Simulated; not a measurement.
Species: the radium ion Ra35+. Configuration: [Kr] 4d10 4f7 (the NIST ground configuration).

Method: scalar-relativistic Kohn-Sham, LB94 model potential, spin-polarised, spherical densities, finite nucleus; open shells are filled with parallel spins first (spin-orbit coupling, left out, can overturn this in heavy ions); Fermi nuclear charge, rms radius 5.7211 fm; computed with a radial shooting solver on a logarithmic mesh with Libxc functionals.

Energy parts (eV):
kinetic: 767691.93
electron-nucleus: -1596359.25
Hartree: 177702.90
(The LB94 potential has no energy functional, so no total or exchange-correlation energy is given.)

Orbitals (lengths in bohr, moments of r in powers of bohr; r(max) is where P^2 peaks):
| orbital | occ. | eigenvalue (eV) | r(max) | <r> |
|---|---|---|---|---|
| 1s down | 1 | -105739.8 | 0.008777 | 0.01455 |
| 1s up | 1 | -105739.8 | 0.008777 | 0.01455 |
| 2s down | 1 | -20505.34 | 0.05160 | 0.06110 |
| 2s up | 1 | -20505.01 | 0.05160 | 0.06110 |
| 2p down | 3 | -17495.04 | 0.04359 | 0.05629 |
| 2p up | 3 | -17494.76 | 0.04359 | 0.05628 |
| 3s up | 1 | -6047.597 | 0.1456 | 0.1572 |
| 3s down | 1 | -6046.529 | 0.1456 | 0.1571 |
| 3p up | 3 | -5200.218 | 0.1472 | 0.1602 |
| 3p down | 3 | -5198.655 | 0.1472 | 0.1601 |
| 3d up | 5 | -4415.425 | 0.1201 | 0.1453 |
| 3d down | 5 | -4414.548 | 0.1200 | 0.1452 |
| 4s up | 1 | -2359.671 | 0.3202 | 0.3332 |
| 4s down | 1 | -2346.939 | 0.3203 | 0.3336 |
| 4p up | 3 | -2070.434 | 0.3380 | 0.3527 |
| 4p down | 3 | -2058.436 | 0.3382 | 0.3533 |
| 4d up | 5 | -1767.971 | 0.3375 | 0.3586 |
| 4d down | 5 | -1756.248 | 0.3378 | 0.3594 |
| 4f up | 7 | -1456.199 | 0.2856 | 0.3405 |
| 4f down | 0 | -1444.921 | 0.2851 | 0.3409 |
| 5s up | 0 | -1237.342 | 0.6130 | 0.6095 |
| 5s down | 0 | -1232.038 | 0.6144 | 0.6111 |
| 5p up | 0 | -1119.512 | 0.6536 | 0.6471 |
| 5p down | 0 | -1114.701 | 0.6554 | 0.6491 |

The highest occupied level is 4f up at -1456.2 eV. The spin density at the nucleus is -21.4 e/bohr^3 (1s 0.2, 2s 7.9, 3s -103.9, 4s 74.4). For comparison, the ionisation energy in NIST's Atomic Spectra Database is 1460 eV (theoretical). In exact Kohn-Sham theory the highest level is minus the ionisation energy, but local and semilocal functionals leave it too shallow, through self-interaction and a potential that decays too fast; potentials with the right tail come closer. Spin moment in Bohr magnetons: 7. The electron density at the nucleus is 4.847e+06 e/bohr^3 (large components only). Summed over all electrons, <r^2> = 4.015 bohr^2, which gives a Langevin (diamagnetic) susceptibility term of -3.18 x 10^-6 cm^3/mol.

The calculation behind this took 0.35 s (wall time) on one thread (processor not recorded).
